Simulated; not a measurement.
Er2+, 66 electrons, occupied as [Xe] 4f12. All-electron calculation, scalar-relativistic Kohn-Sham, PBE, spin-unpolarised, spherical densities, finite nucleus; Fermi nuclear charge, rms radius 5.2516 fm. Program: a radial shooting solver on a logarithmic mesh with Libxc functionals.

Local quantities along the radius. ELF = 1/(1 + alpha^2) is the electron localisation function; alpha = (tau - tau_W)/tau_unif compares the Pauli kinetic energy density with that of the uniform gas; r v_xc is r times the local exchange-correlation potential (hartree bohr); -r V(r) is the screened charge that the Kohn-Sham potential presents (atomic units); 4 pi r^2 rho is in e/bohr. tau is taken from the large components.

r (bohr)	ELF	alpha	r v_xc	-r V(r)	4 pi r^2 rho
0.002142	0.999	0.02852	-0.1805	67.18	17.08
0.002493	0.999	0.03057	-0.1977	67.03	21.20
0.002903	0.999	0.03322	-0.2171	66.87	26.09
0.003379	0.999	0.03668	-0.2386	66.67	31.82
0.003934	0.998	0.04123	-0.2622	66.45	38.41
0.00458	0.998	0.04729	-0.2878	66.19	45.78
0.005332	0.997	0.05548	-0.3151	65.89	53.79
0.006207	0.996	0.06678	-0.3438	65.55	62.17
0.007226	0.993	0.08273	-0.3733	65.15	70.50
0.008345	0.989	0.1044	-0.4013	64.72	77.86
0.009715	0.981	0.1381	-0.4300	64.21	84.44
0.01131	0.965	0.1895	-0.4567	63.63	89.16
0.01317	0.932	0.2698	-0.4805	62.97	91.47
0.01533	0.864	0.3963	-0.5003	62.22	91.20
0.01784	0.741	0.5913	-0.5158	61.38	88.69
0.02077	0.570	0.8678	-0.5277	60.43	85.00
0.02418	0.416	1.186	-0.5375	59.37	81.85
0.02815	0.335	1.408	-0.5509	58.19	81.28
0.03278	0.344	1.381	-0.5835	56.88	84.98
0.03816	0.436	1.138	-0.6463	55.46	93.38
0.04442	0.575	0.8594	-0.7267	53.90	104.9
0.05171	0.692	0.6677	-0.8034	52.18	116.0
0.0602	0.742	0.5891	-0.8624	50.30	122.1
0.07008	0.717	0.6282	-0.8963	48.25	120.2
0.08159	0.603	0.8114	-0.9039	46.05	111.0
0.09498	0.436	1.138	-0.8946	43.69	99.45
0.1106	0.342	1.386	-0.8981	41.20	92.88
0.1287	0.395	1.236	-0.9691	38.63	95.51
0.1499	0.560	0.8865	-1.091	35.98	104.3
0.1745	0.700	0.6552	-1.192	33.24	109.6
0.2031	0.733	0.6038	-1.226	30.44	102.7
0.2364	0.625	0.7742	-1.184	27.62	83.55
0.2752	0.371	1.303	-1.089	24.78	62.22
0.3204	0.240	1.781	-1.019	21.94	50.73
0.373	0.368	1.311	-1.158	19.27	52.16
0.4343	0.610	0.7996	-1.315	16.65	58.53
0.5056	0.713	0.6351	-1.407	14.13	59.35
0.5886	0.684	0.6795	-1.399	11.83	51.06
0.6852	0.557	0.8916	-1.317	9.820	38.00
0.7977	0.398	1.230	-1.209	8.116	26.38
0.9286	0.330	1.425	-1.138	6.716	18.96
1.072	0.386	1.260	-1.133	5.659	15.00
1.248	0.509	0.9816	-1.140	4.772	12.03
1.453	0.586	0.8408	-1.109	4.072	9.062
1.692	0.567	0.8740	-1.020	3.532	6.046
1.97	0.449	1.109	-0.8798	3.122	3.478
2.293	0.259	1.691	-0.7179	2.819	1.704
2.67	0.096	3.074	-0.5947	2.631	0.7077
3.108	0.022	6.642	-0.5163	2.528	0.2485
3.618	0.004	16.83	-0.4233	2.426	0.07359
4.212	0.000	47.82	-0.3073	2.308	0.01848
4.903	0.000	142.3	-0.2017	2.202	0.003997
5.708	0.000	430.4	-0.1228	2.123	0.0007415
6.645	0.000	1392	-0.06927	2.069	0.0001127

On this mesh the ELF has minima near r = 0.028, 0.11, 0.32, 0.93 bohr, which separate the shells, and maxima near 0.060 (0.74), 0.20 (0.73), 0.51 (0.71), 1.5 (0.59).

Cost: the calculation behind this took 0.15 s on one thread (processor not recorded).
